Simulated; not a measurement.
All-electron atom: Cm81+ in [Ne] 3s2 3p3 (the NIST ground configuration). Calculated with a radial shooting solver on a logarithmic mesh with Libxc functionals: scalar-relativistic Kohn-Sham, LDA (Slater exchange, VWN5 correlation), spin-polarised, spherical densities, finite nucleus; open shells are filled with parallel spins first (spin-orbit coupling, left out, can overturn this in heavy ions); Fermi nuclear charge, rms radius 5.8153 fm.

Normalised radial functions P(r) = r R(r), r in bohr:

r,2p down,3s down,3p up
0.001227,0.0648,0.7759,0.0378
0.001511,0.0899,0.8690,0.0525
0.001875,0.1263,0.9681,0.0736
0.002327,0.1771,1.0648,0.1032
0.002888,0.2476,1.1519,0.1441
0.003556,0.3407,1.2173,0.1979
0.004413,0.4721,1.2525,0.2737
0.005477,0.6497,1.2370,0.3756
0.006744,0.8758,1.1545,0.5042
0.00837,1.1800,0.9768,0.6751
0.01039,1.5646,0.6854,0.8871
0.01279,2.0137,0.2876,1.1269
0.01587,2.5514,-0.2375,1.3986
0.0197,3.1286,-0.8328,1.6601
0.02445,3.6824,-1.4067,1.8525
0.0301,4.1052,-1.8056,1.8921
0.03736,4.3186,-1.8886,1.6815
0.04637,4.2004,-1.4775,1.1252
0.05709,3.7313,-0.5651,0.2402
0.07085,2.9333,0.7750,-0.9372
0.08794,1.9883,2.1379,-2.1091
0.1083,1.1502,3.0042,-2.8796
0.1344,0.5219,3.0957,-3.0106
0.1668,0.1791,2.4139,-2.4448
0.207,0.0435,1.4095,-1.5182
0.2548,0.0074,0.6158,-0.7175
0.3163,0.0007,0.1781,-0.2301
0.3925,0.0000,0.0323,-0.0474

2p down: eigenvalue -27550 eV, 0 radial nodes, <r> = 0.0500 bohr, 90 % of the charge inside 0.0817 bohr. 3s down: eigenvalue -12772.8 eV, 2 radial nodes at r = 0.0145, 0.0629 bohr, <r> = 0.130 bohr, 90 % of the charge inside 0.190 bohr. 3p up: eigenvalue -11556.1 eV, 1 radial node at r = 0.0598 bohr, <r> = 0.132 bohr, 90 % of the charge inside 0.197 bohr.

Cost: the run behind this took 0.1 s (wall time) on one thread (processor not recorded).
